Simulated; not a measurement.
Isolated molecules relaxed with PBE0-D4/def2-TZVP; ΔE leaves out vibrations. CCSD(T)/CBS is the MP2 limit (def2-TZVPP, def2-QZVPP) plus CCSD(T) − MP2 in def2-TZVPP, frozen cores. This one scheme is used for every species. DFT in def2-TZVPP. Each species was taken in one conformer, which may not be the lowest.

`FC1([SiH3])C=C1` + NH₃ → `NC1(F)C=C1` + SiH₄  (substitution at a C–Si bond)

Problem. Is it downhill or uphill in electronic energy at CCSD(T)/CBS, and by how much? (Best estimate.)

Solution. Computed: Uphill: ΔE = +33.1 kJ/mol.

Problem. What do these levels give: r2SCAN-D4, PBE0-D4, HF/def2-TZVPP, CCSD(T)/def2-TZVPP, HF/def2-QZVPP, CCSD/CBS(def2)? (An estimate is asked.)

Solution. Computed: r2SCAN-D4 27.7, PBE0-D4 25.3, HF/def2-TZVPP 16.5, CCSD(T)/def2-TZVPP 27.0, HF/def2-QZVPP 17.6, CCSD/CBS(def2) 31.5 kJ/mol.

Largest T1 diagnostic among the species: 0.012.

In def2-TZVPP, CCSD(T) changes the Hartree–Fock value by +10.5 kJ/mol (the triples alone add +1.6 kJ/mol) and MP2 changes it by +15.4 kJ/mol. The D4 term adds +3.4 kJ/mol with B3LYP and +2.0 kJ/mol with PBE0; it sums over pairs of atoms, weighted by their polarisabilities, and B3LYP, whose exchange is more repulsive, gets the larger term.

B3LYP here is the variant with VWN-RPA as its local correlation; programs differ in this.

Wall times of runs on species here (4 to 10 atoms): PBE0-D4/def2-TZVPP single point (4 runs), 0.45 to 3.2 s each; CCSD(T)/def2-TZVPP single point (4 runs), 1 s to 2.1 min each. They ran on 2 to 4 threads of AMD EPYC 7R13 or Arm Neoverse V1 (where recorded). Some hosts were shared with other jobs. The program was a development build.
